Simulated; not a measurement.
Task: These are the eigenvalues of the occupied orbitals of an atom or ion with whole-number occupations (eV). All-electron calculation, Dirac Kohn-Sham, LDA (Slater exchange, Perdew-Zunger correlation), spin-unpolarised, spherical densities, point nucleus. Program: a radial shooting solver on a logarithmic mesh with Libxc functionals.

1s1/2: -153744.8
2s1/2: -30040.86
2p1/2: -29050.80
2p3/2: -22211.75
3s1/2: -7847.948
3p1/2: -7402.081
3p3/2: -5779.998
3d3/2: -5114.414
3d5/2: -4811.071
4s1/2: -2129.605
4p1/2: -1923.284
4p3/2: -1476.855
4d3/2: -1162.084
4d5/2: -1084.531
4f5/2: -669.3461
4f7/2: -647.4204
5s1/2: -504.8659
5p1/2: -418.4328
5p3/2: -299.0758
5d3/2: -175.5284
5d5/2: -158.1288
6s1/2: -78.8627
6p1/2: -52.6322
6p3/2: -34.0285
5f5/2: -21.0938
5f7/2: -18.4335
7s1/2: -11.7749

Which element is it, and in what charge state? The configuration may be excited. Open shells, if any, are shared by 2j + 1.

Result: Z = 103, lawrencium, charge +1: Lr+ in [Rn] 5f14 7s2. The list shows which subshells hold electrons but not how many an open one holds; the 1s level, -5650 hartree, gives Z - s = 106.3 by -(Z - s)^2/2, which with screening and relativity narrows Z to a few neighbours, and the depths of the outer levels then fix element, charge and occupations together.

Run time: the calculation behind this needed 0.28 s of wall time on one thread (processor not recorded).
